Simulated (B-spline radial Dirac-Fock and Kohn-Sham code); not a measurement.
# X-ray scattering factor of Ni²⁺

System: the Ni²⁺ ion, configuration [Ar] 3d8, inside a Watson sphere of charge -2 and radius 2.7 Å (a model of the Madelung potential; inside it an electron's potential energy is raised by 10.7 eV).

Input of the calculation (task.json; shells as n, l, electrons):

```json
{"items": [{
  "Z": 28,
  "q": 2,
  "cfg": [[1, 0, 2], [2, 0, 2], [2, 1, 6], [3, 0, 2], [3, 1, 6], [3, 2, 8]],
  "A": 58,
  "rrms": 3.7757,
  "watson": [-2, 2.7],
  "do": ["scatter"],
  "s": [0.0, 0.05, 0.1, 0.15, 0.2, 0.25, 0.3, 0.35, 0.4, 0.45, 0.5, 0.6, 0.7, 0.8, 0.9, 1.0, 1.1, 1.2, 1.4, 1.6, 1.8, 2.0, 2.5, 3.0, 3.5, 4.0, 5.0, 6.0],
  "pz": [0, 0.1, 0.2, 0.3, 0.4, 0.5, 0.6, 0.8, 1.0, 1.2, 1.4, 1.6, 1.8, 2.0, 2.5, 3.0, 4.0, 5.0, 7.0, 10.0, 15.0, 20.0, 30.0, 40.0, 60.0, 100.0],
  "hv_scatter": [1000, 5000, 8047.8, 10000, 17479.3, 20000, 100000, 500000]
}]}
```

Run with: `python xray_run.py task.json out`

Method: configuration-average Dirac-Fock orbitals. Computed with a B-spline atomic structure program. f₀ is the Fourier transform of the spherical electron density, S the Waller-Hartree incoherent function, and s = sin θ/λ.

```tsv
s (Å⁻¹)	f₀	S
0	26.000	0.000
0.05	25.721	0.312
0.1	24.920	1.169
0.15	23.700	2.384
0.2	22.193	3.756
0.25	20.533	5.141
0.3	18.835	6.469
0.35	17.184	7.714
0.4	15.634	8.876
0.45	14.221	9.959
0.5	12.959	10.969
0.6	10.894	12.776
0.7	9.377	14.311
0.8	8.291	15.591
0.9	7.516	16.647
1	6.944	17.522
1.1	6.497	18.258
1.2	6.119	18.892
1.4	5.450	19.952
1.6	4.816	20.826
1.8	4.207	21.560
2	3.643	22.172
2.5	2.541	23.269
3	1.877	23.937
3.5	1.512	24.373
4	1.306	24.689
5	1.069	25.145
6	0.892	25.454
```

f₀ starts at the number of electrons, 26, and has fallen to half at s ≈ 0.50 Å⁻¹. The sum of ⟨r²⟩ over the electrons is 15.34 bohr².
